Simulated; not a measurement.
`[OH][AlH][S]BF` + `N[SiH3]` → `[OH][AlH][NH][SiH3]` + `FBS`  (ligand exchange at the Al–S bond)

Computed with an electronic-structure code on PBE0-D4/def2-TZVP structures; ΔE is electronic, products minus reactants. CCSD(T)/CBS adds triple-zeta CCSD(T) − MP2 to the extrapolated MP2 energy (def2 sets, frozen cores). This one scheme is used for every species. DFT in def2-TZVPP. B3LYP here is the variant with VWN-RPA as its local correlation; programs differ in this. HSE06 is defined as in plane-wave codes. Each species was taken in one conformer, which may not be the lowest. Close contacts that the SMILES don't draw, and that count in the energies: F···Al 2.04 Å in `[OH][AlH][S]BF`.

```tsv
level	ΔE (kcal/mol)	difference from CCSD(T)/CBS
revPBE-D4	5.1	-0.8
B97M-V	5.1	-0.8
B3LYP-D4	3.2	-2.7
HSE06-D4	5.9	0.0
BLYP	2.2	-3.7
LC-ωPBE	5.9	0.0
HF/def2-SVP	1.8	-4.1
MP2/def2-SVP	5.5	-0.4
MP2/def2-TZVPP	5.7	-0.2
CCSD/CBS(def2)	5.1	-0.8
CCSD(T)/CBS	5.9	0
```

Largest T1 diagnostic among the species: 0.014.

From BLYP to BHLYP (50 % exact exchange), in def2-TZVPP and without D4, ΔE moves by +0.9 kcal/mol. At CCSD(T), def2-SVP lies −1.3 kcal/mol from the extrapolated value and def2-TZVPP −1.2 kcal/mol. In def2-TZVPP, CCSD(T) changes the Hartree–Fock value by +3.5 kcal/mol (the triples alone add +0.8 kcal/mol) and MP2 changes it by +4.4 kcal/mol.

CCSD(T)/CBS has its own doubt, a few kJ/mol and more with outer-core shells, so smaller differences from it don't rank the levels.

Wall times of runs on species here (5 to 10 atoms): revPBE-D4/def2-TZVPP single point (4 runs), 0.55 to 3.2 s each; PBE0-D4/def2-TZVPP single point (4 runs), 0.6 to 4.5 s each; B97M-V/def2-TZVPP single point (4 runs), 1.7 to 16 s each; PBE0-D4/def2-TZVP vibrational analysis (4 runs), 15 s to 2.9 min each. They ran on 2 to 4 threads of various Arm Neoverse and Intel Xeon processors (where recorded). Some hosts were shared with other jobs. The program was a development build.
